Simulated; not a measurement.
Species: neutral rhenium. Configuration: [Xe] 4f14 5d5 6s2.

All-electron calculation, Dirac Kohn-Sham, PBE, spin-unpolarised, spherical densities, finite nucleus; open shells are shared between the two j in proportion to 2j + 1; Fermi nuclear charge, rms radius 5.3698 fm. Program: a radial shooting solver on a logarithmic mesh with Libxc functionals.

Energy parts (hartree):
| part | energy |
|---|---|
| total | -16714.9559 |
| kinetic | 18892.4384 |
| electron-nucleus | -41808.0440 |
| Hartree | 6533.5157 |
| exchange-correlation | -332.8660 |

Orbitals (lengths in bohr, moments of r in powers of bohr; <r^-3> diverges for s and p1/2; r(max) is where P^2 peaks; r(90%) holds 90 % of the orbital's charge):
| orbital | occ. | eigenvalue (hartree) | r(max) | <r^-3> | <r^4> | r(90%) |
|---|---|---|---|---|---|---|
| 1s1/2 | 2 | -2628.759 | 0.01124 | - | 5.462e-07 | 0.0329 |
| 2s1/2 | 2 | -455.4794 | 0.06473 | - | 0.00008128 | 0.118 |
| 2p1/2 | 2 | -435.9223 | 0.04802 | - | 0.00004881 | 0.104 |
| 2p3/2 | 4 | -383.0176 | 0.05496 | 17100 | 0.00007195 | 0.115 |
| 3s1/2 | 2 | -105.4447 | 0.1822 | - | 0.002993 | 0.290 |
| 3p1/2 | 2 | -96.69295 | 0.1705 | - | 0.002634 | 0.281 |
| 3p3/2 | 4 | -85.20396 | 0.1847 | 3891 | 0.003510 | 0.302 |
| 3d3/2 | 4 | -70.47201 | 0.1445 | 674.2 | 0.002372 | 0.275 |
| 3d5/2 | 6 | -67.97800 | 0.1485 | 570.6 | 0.002588 | 0.281 |
| 4s1/2 | 2 | -22.00286 | 0.4131 | - | 0.06979 | 0.633 |
| 4p1/2 | 2 | -18.34744 | 0.4125 | - | 0.07591 | 0.647 |
| 4p3/2 | 4 | -15.66737 | 0.4423 | 908.6 | 0.1011 | 0.695 |
| 4d3/2 | 4 | -9.65865 | 0.4382 | 138.6 | 0.1282 | 0.739 |
| 4d5/2 | 6 | -9.16343 | 0.4476 | 114.8 | 0.1403 | 0.756 |
| 5s1/2 | 2 | -3.12408 | 0.9386 | - | 2.145 | 1.49 |
| 5p1/2 | 2 | -2.01907 | 1.003 | - | 3.293 | 1.66 |
| 5p3/2 | 4 | -1.61565 | 1.086 | 134.0 | 4.710 | 1.81 |
| 4f5/2 | 6 | -1.60225 | 0.4144 | 21.57 | 0.3893 | 0.947 |
| 4f7/2 | 8 | -1.50995 | 0.4193 | 20.54 | 0.4176 | 0.963 |
| 6s1/2 | 2 | -0.21853 | 2.563 | - | 191.4 | 4.58 |
| 5d3/2 | 2 | -0.21731 | 1.395 | 9.483 | 38.70 | 3.01 |
| 5d5/2 | 3 | -0.18489 | 1.441 | 7.452 | 48.43 | 3.17 |

The highest occupied level is 5d5/2 at -5.031 eV. For comparison, the ionisation energy in NIST's Atomic Spectra Database is 7.834 eV (measured). In exact Kohn-Sham theory the highest level is minus the ionisation energy, but local and semilocal functionals leave it too shallow, through self-interaction and a potential that decays too fast; potentials with the right tail come closer. The density falls to 0.001 e/bohr^3 at r = 4.70 bohr.

Beside tabulated values, note that spin-unpolarised runs miss the spin-polarisation part of the exchange energy of open shells.

Run time: the run behind this needed 0.24 s (wall time) on one thread (processor not recorded).
